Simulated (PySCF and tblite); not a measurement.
Values are calculated unless marked as measured or tabulated.
System: C₅H₄O₂, numbered as in [O:1]=[CH:2][c:3]1[cH:4][cH:5][cH:6][o:7]1.

For the rotation about the C3–C2 bond (torsion C4–C3–C2–O1 from 0° to 180°, rising): electronic barrier 14.12 kcal/mol, zero-point change -0.43 kcal/mol, thermal and entropy terms at 200 K a further 0.11 kcal/mol (symmetry numbers apart). The minimum is Cs, the saddle C1. Geometries: B3LYP-D3(BJ)/def2-SVP; energies: BP86/pcSseg-1 + D3(BJ), IEF-PCM chloroform; zero-point and thermal terms from GFN2-xTB harmonic modes (soft modes blended into free rotors). Rate constants are transition-state-theory values, counting equivalent paths, without tunnelling. (PySCF 2.14 with density fitting, tblite 0.8.)

**Question.** How many equivalent paths lead out of the minimum?

**Answer.** 2: the symmetry number of the minimum is 1, that of the saddle displaced along its mode 1, and the displaced saddle is chiral while the minimum is not, which doubles the count.

**Question.** Work out the rate at 200 K.

**Answer.** ΔG‡ = 13.80 kcal/mol; k_B T/h = 4.2×10¹² s⁻¹; exp(−ΔG‡/RT) = 8.3×10⁻¹⁶; times 2 gives k = 0.0069 s⁻¹. Wigner's tunnelling factor for the 200i cm⁻¹ mode would be 1.09.

The calculation behind this (11 atoms in its input) needed 2 min of wall time on one thread of Arm Neoverse V1, with a peak memory of 0.62 GiB. The host was shared with other jobs.
